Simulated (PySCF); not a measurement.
# No(II) with different ligands

Computed with PySCF 2.14.0, PBE0, def2-SVP on the ligands, density fitting, scalar-relativistic core potentials, no spin-orbit coupling, vacuum. The metal has Stuttgart RSC 1997 with ECP60. Each complex is relaxed within the symmetry of a template of the same shape. Distances are means of the shortest metal–ligand contacts, charges and spins Mulliken's.

```tsv
complex	point group	M–first ligand (Å)	charge on M (e)	HOMO–LUMO gap (eV)	strongest infrared band, degenerate modes summed (cm⁻¹)	unstable modes (below −25 cm⁻¹)
[NoO(OH)]−	Cs	1.957	0.19	1.15	–	0
[NoSF]−	Cs	2.475	0.29	1.56	452	0
[NoOF]−	Cs	1.960	0.27	1.15	598	0
```

Task: What does the calculation give for [NoOCl]−?

Result: point group: Cs, M–first ligand (Å): 1.954, charge on M (e): 0.29, HOMO–LUMO gap (eV): 1.43, strongest infrared band, degenerate modes summed (cm⁻¹): 622, unstable modes (below −25 cm⁻¹): 0.
```xyz
3

No    0.1591    0.0000   -0.3156
O     1.8176    0.0000    0.7183
Cl   -2.1550    0.0000    0.9945
```

One start shape was tried for each, so a minimum needn't be the lowest isomer. Small gap, closed shell not tested for a spin-broken solution: [NoO(OH)]−, [NoOCl]−, [NoSF]−, [NoOF]−.

Run times: 12 timed runs behind this (inputs of 3 to 4 atoms) needed 20 s to 2.8 min of wall time each (median 39 s), on 2 threads of Arm Neoverse V1 or Arm Neoverse V2. The hosts were shared with other jobs.
